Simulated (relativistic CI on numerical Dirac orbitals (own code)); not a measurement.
## What each ingredient does to the levels of Cm⁴⁺

Base calculation: Dirac-Coulomb-Breit CI, separate exchange-only KLI orbitals for each configuration, QED by a radiative potential, valence Slater integrals scaled by 0.85, P86 correlation energy added to each configuration.

Configuration list (outside the closed core [Rn]): 5f6, 5f5 7s, 5f5 7p, 5f5 8s. The list is cut by size and lacks configurations that can hold low levels.

Variants: (1) Slater integrals left unscaled; (2) configuration mixing switched off; (3) non-relativistic limit. Shifts of the energy above 5f6 7F_0, in cm⁻¹, for the lowest level and the first level of each name with at least 55 % of one term (blank where a level changes its place among those of its configuration and J or its character, or is not in the variant):

| Level | Base | Δ(1) | Δ(2) | Δ(3) |
| --- | --- | --- | --- | --- |
| 5f6 7F_0 | 0.0 | 0.0 | 0.0 | 0.0 |
| 5f6 7F_1 | 3413.8 | -715.5 | -18.4 | -3413.8 |
| 5f6 7F_2 | 6654.0 | -1072.4 | -30.6 | -6654.0 |
| 5f6 7F_3 | 9430.1 | -1173.8 | -36.9 | -9430.1 |
| 5f6 7F_4 | 11792.3 | -1125.3 | -39.2 | -11792.3 |
| 5f6 7F_5 | 13708.4 | -945.9 | -36.7 | -13708.4 |
| 5f6 7F_6 | 14836.5 | -485.5 | -27.2 | -14836.5 |
| 5f6 5D_2 | 25614.5 | +1253.8 | +22.5 | -7609.2 |
| 5f6 5L_7 | 27205.7 | +2227.0 | -17.4 | -7008.2 |
| 5f6 5D_3 | 30056.8 | +1954.7 | +22.6 |  |
| 5f6 5L_8 | 30289.2 | +2153.2 | -26.7 | -10091.7 |
| 5f6 5L_9 | 32197.8 | +2169.3 | -32.9 | -12000.4 |
| 5f6 5F_1 | 36282.9 | +3112.0 | +23.9 | -8604.1 |
| 5f6 3P_1 | 41767.6 | +3439.5 | +88.5 | -8698.3 |

At this charge configurations can still be misplaced by up to about 7 % of their energy. Levels and lines within the n = 5 or 6 shells can be off by up to 10 % or somewhat more, and those that change n by about 2 %, since core polarisation is missing.

Ionisation energy from the two ground configurations alone: base 54.01 eV; Slater integrals left unscaled 54.15 eV. The NIST ASD value (theoretical) is 51 eV. The gap of more than 2 % comes from missing correlation, or from a tabulated value that is itself an estimate.

LS names give the leading component of a level, which can be under half, so a name can repeat, a term be missing and a line seem to break the LS rules.

Run times: 4 timed runs behind this needed 1.6 to 2.1 s of wall time each, on one thread (processor not recorded).
